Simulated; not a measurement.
A set of 12 reactions (ligand exchange), with CCSD(T)/CBS values in kJ/mol:

```tsv
reaction	ΔE
`C[SiH2][CH2][AlH2]` + `BS` → `BS[SiH2]C` + `[CH3][AlH2]`	-42.4
`FBOC[SiH3]` + `N=C(N)[SeH]` → `N=C(N)[Se][SiH3]` + `COBF`	-81.2
`O[SiH2]O[Si](F)(Cl)Cl` + `NC=O` → `O=CN[SiH2]O` + `O[Si](F)(Cl)Cl`	55.0
`[SiH3][SiH2]Cl` + `O=C(O)O` → `O=C(O)O[SiH2][SiH3]` + HCl	10.9
`BNC(C)=O` + `N[AsH2]` → `B[AsH]N` + `CC(N)=O`	98.0
`C[SiH2]SP` + `[SH][Ti]([Cl])([Cl])[Cl]` → `C[SiH2][S][Ti]([Cl])([Cl])[Cl]` + `PS`	-20.8
`C[SiH2][CH2][AlH2]` + `C=C=N` → `C=C=[N][AlH2]` + `C[SiH2]C`	-110.7
`[CH3][SnH2][BH][SiH3]` + H–F → `FB[SiH3]` + `[CH3][SnH3]`	-128.8
`C[SiH2][SiH2]C=N` + HCl → `C[SiH2][SiH2]Cl` + `C=N`	-99.9
`N=C(S)[SiH2]O` + `[OH][GeH3]` → `O[SiH2][O][GeH3]` + `N=CS`	-120.9
`C[CH](F)[InH2]` + H₂Se → `[SeH][InH2]` + `CCF`	-170.6
`[BH2][Zn][NH2]` + NH₃ → `[NH2][Zn][NH2]` + BH₃	-25.5
```

Computed with an electronic-structure code on PBE0-D4/def2-TZVP structures; ΔE is electronic, products minus reactants. CBS: MP2 limit from def2 TZ/QZ plus the TZ coupled-cluster correction, frozen cores. This one scheme is used for every species. Functionals use def2-TZVPP. Elements past krypton have def2 core potentials. For As, Ge, In, Se, Sn, Ti outer-core shells are correlated without core-valence functions, which leaves a few kJ/mol of doubt a bond. Scalar relativity is left out up to krypton. One conformer a species, not always the lowest.

(1) Give the mean, mean absolute and largest difference (level minus CCSD(T)/CBS, kJ/mol) for: PBE-D4, r2SCAN-D4, ωB97X-V, PBE, r2SCAN, PBE0, CCSD/def2-TZVPP, CCSD(T)/def2-TZVPP, HF/def2-QZVPP, MP2/def2-QZVPP, SCS-MP2/def2-QZVPP, HF/CBS(def2), MP2/CBS(def2), CCSD/CBS(def2). (An estimate is asked.)

The largest T1 diagnostic in the set is 0.026, for `[SH][Ti]([Cl])([Cl])[Cl]` (customary mark 0.02).

CCSD(T)/CBS is a level of theory with its own doubt, and the functionals carry their triple-zeta basis error, so these figures describe this set and don't rank the functionals.

## Answers

(1) Computed: 
```tsv
level	mean	mean absolute	largest
PBE-D4	3.8	7.1	17.6
r2SCAN-D4	-0.4	4.6	-16.6
ωB97X-V	0.0	3.6	-19.0
PBE	3.2	7.9	17.5
r2SCAN	-0.6	5.2	-18.7
PBE0	1.2	5.7	-13.4
CCSD/def2-TZVPP	-0.1	3.8	-11.3
CCSD(T)/def2-TZVPP	0.3	2.9	-8.8
HF/def2-QZVPP	-7.3	15.7	-38.2
MP2/def2-QZVPP	-2.8	3.3	-8.1
SCS-MP2/def2-QZVPP	-2.6	4.3	-8.7
HF/CBS(def2)	-7.3	15.8	-38.2
MP2/CBS(def2)	-2.9	4.1	-7.4
CCSD/CBS(def2)	-0.5	2.1	-5.0
```

Wall-clock times of runs on species here (2 to 14 atoms): PBE-D4/def2-TZVPP single point (46 runs), 0.2 to 11 s each on 2 to 4 threads, plus one NVIDIA H100 GPU for 3 of the runs; wB97X-V/def2-TZVPP single point (46 runs), 0.4 to 26 s each on 2 to 4 threads, plus one NVIDIA H100 GPU for 3 of the runs; PBE0-D4/def2-TZVP relaxation (46 runs), 0.65 s to 3.9 min each on 2 to 4 threads, plus one NVIDIA H100 GPU for 3 of the runs; PBE0-D4/def2-TZVP vibrational analysis (35 runs), 1.2 s to 7.8 min each on 2 to 4 threads, plus one NVIDIA H100 GPU for one of the runs. They ran on various AMD EPYC, Arm Neoverse and Intel Xeon processors (where recorded). Some hosts and some GPUs were shared with other jobs. The program was a development build.
